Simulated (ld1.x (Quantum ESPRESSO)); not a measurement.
## ruthenium TM: all-electron and pseudo phase curves

ld1.x (Quantum ESPRESSO) 7.5 input, shortened:

```
&input
   title='Ru', zed=44., rel=1, dft='PBESOL', iswitch=3,
   config='[Kr] 4d7 5s1 5p0'
 /
 &inputp
   pseudotype=2, tm=.true., lloc=2,
   nlcc=.false.
 /
3
4S  1  0   2.00   0.00  1.35  1.35  0.0
4P  2  1   6.00   0.00  1.10  1.10  0.0
4D  3  2   7.00   0.00  2.00  2.00  0.0
 &test
   configts(1)='4s2 4p6 4d7 5s1 5p0'
 /
```

Occupied shells without a wave of their own: 5s. They enter only through the test configuration that unscreens the potential.

The phase is arctan(r·u′/u) with u = r·R(r), unwrapped; energies in Ry, scanned from -8 to 5 Ry. A pole is an energy at which the radial function vanishes at the test radius. The pseudo phase is shifted by a multiple of π to meet the all-electron one at the reference energy, and phase errors are pseudo minus all-electron; the curves can meet again beyond the range given. Levels narrower than the energy grid can be missing from the lists of poles.

Task: For each channel, where are the poles, and over which energies does the pseudopotential scatter like the atom?

Result:

```
channel  radius (bohr)  reference energy (Ry)  poles, all-electron  poles, pseudo  unbroken range about the reference energy with phases within 0.05 rad  phase error 1 Ry above the reference energy (rad)
      s           2.19                  -5.61          -5.50, 4.91    -5.50, 4.11                                                              below 0.0                                             +0.001
      p           2.19                  -3.41                -3.18          -3.18                                                        the whole range                                             +0.001
      d           2.19                  -0.38                 0.45           0.45                                                              below 3.2                                             +0.003
```

Phases in the d channel:

| E (Ry) | all-electron | pseudo |
| --- | --- | --- |
| -8.00 | 1.408 | 1.408 |
| -7.76 | 1.405 | 1.405 |
| -7.52 | 1.403 | 1.403 |
| -7.28 | 1.400 | 1.400 |
| -7.04 | 1.397 | 1.397 |
| -6.80 | 1.393 | 1.393 |
| -6.56 | 1.390 | 1.390 |
| -6.32 | 1.386 | 1.387 |
| -6.08 | 1.382 | 1.383 |
| -5.84 | 1.378 | 1.379 |
| -5.60 | 1.374 | 1.374 |
| -5.36 | 1.369 | 1.369 |
| -5.12 | 1.364 | 1.364 |
| -4.88 | 1.358 | 1.359 |
| -4.64 | 1.352 | 1.353 |
| -4.40 | 1.346 | 1.346 |
| -4.16 | 1.338 | 1.339 |
| -3.92 | 1.330 | 1.331 |
| -3.68 | 1.321 | 1.322 |
| -3.44 | 1.310 | 1.311 |
| -3.20 | 1.298 | 1.299 |
| -2.96 | 1.285 | 1.285 |
| -2.72 | 1.268 | 1.269 |
| -2.48 | 1.248 | 1.249 |
| -2.24 | 1.223 | 1.224 |
| -2.00 | 1.190 | 1.192 |
| -1.76 | 1.146 | 1.148 |
| -1.52 | 1.082 | 1.084 |
| -1.28 | 0.980 | 0.982 |
| -1.04 | 0.792 | 0.795 |
| -0.80 | 0.381 | 0.384 |
| -0.56 | -0.416 | -0.416 |
| -0.32 | -1.047 | -1.047 |
| -0.08 | -1.330 | -1.329 |
| 0.16 | -1.472 | -1.470 |
| 0.40 | -1.558 | -1.556 |
| 0.64 | -1.618 | -1.615 |
| 0.88 | -1.664 | -1.660 |
| 1.12 | -1.702 | -1.698 |
| 1.36 | -1.738 | -1.732 |
| 1.60 | -1.771 | -1.764 |
| 1.84 | -1.806 | -1.797 |
| 2.08 | -1.842 | -1.831 |
| 2.32 | -1.883 | -1.869 |
| 2.56 | -1.931 | -1.912 |
| 2.80 | -1.989 | -1.963 |
| 3.04 | -2.062 | -2.026 |
| 3.28 | -2.160 | -2.108 |
| 3.52 | -2.296 | -2.218 |
| 3.76 | -2.493 | -2.373 |
| 4.00 | -2.776 | -2.595 |
| 4.24 | -3.144 | -2.904 |
| 4.48 | -3.526 | -3.276 |
| 4.72 | -3.832 | -3.628 |
| 4.96 | -4.046 | -3.898 |

Timing: the run behind this took 4.3 s of wall time on one thread (processor not recorded).
